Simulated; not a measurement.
Reactions of CH4BI, SMILES `CBI`.

Computed with an electronic-structure code on PBE0-D4/def2-TZVP structures; ΔE is electronic, products minus reactants. CCSD(T)/CBS is the MP2 limit (def2-TZVPP, def2-QZVPP) plus CCSD(T) − MP2 in def2-TZVPP, frozen cores. This one scheme is used for every species, atoms too. Double bonds are as drawn, so ΔE can hold a change between cis and trans. Functionals use def2-TZVPP. Open shells (•) are unrestricted, without spin–orbit coupling. Spin–orbit coupling would lower the free atoms: a little for Cl. def2 core potentials past Kr. For Br, Ga, I, Se, Sn outer-core shells are correlated without core-valence functions, so the limit isn't a true one: a few kJ/mol of doubt a bond, and 10 to 20 or more in all where bonds break to atoms. Scalar relativity is left out up to krypton. One conformer a species, not always the lowest.

```csv
reaction,PBE-D4 (kcal/mol),CCSD(T)/CBS(def2) (kcal/mol)
`CBI` + `C1[SiH2][SiH2]1` → `CB[SiH]1C[SiH2]1` + HI,5.4,11.0
`CBI` + `O[SiH2]F` → `CBO[SiH2]F` + HI,-12.6,-13.4
`CBI` + `CCOB(Cl)Cl` → `CBOCC` + `ClB(Cl)I`,2.1,3.4
`CBI` + Cl• → `C[B]I`• + HCl,-3.4,1.1
`CBI` + `CF` → `FCBI` + CH₄,0.0,1.1
`CBI` + `OC=[Se]` → `CBOC=[Se]` + HI,-9.2,-10.8
`CBI` → `BI` + `[CH2]` (triplet),119.7,117.3
`CBI` + `O=C[O][SnH3]` → `CBOC=O` + `[SnH3][I]`,-21.5,-23.3
`CBI` + `C=[CH][GaH][F]` → `C=CBI` + `[CH3][GaH][F]`,-4.5,-3.9
`CBI` + `F/C=C/Br` → `CB/C=C/Br` + `FI`,27.1,28.2
```

Largest T1 diagnostic: 0.017, for `CBOC=[Se]`.

Wall-clock times of runs on species here (2 to 14 atoms): PBE-D4/def2-TZVPP single point (27 runs), 0.25 to 13 s each on 2 to 4 threads; CCSD(T)/def2-TZVPP single point (27 runs), 0.25 s to 14 min each on 2 to 4 threads, plus one NVIDIA H100 GPU for one of the runs. They ran on various AMD EPYC, Arm Neoverse and Intel Xeon processors (where recorded). Some hosts and some GPUs were shared with other jobs. The program was a development build.
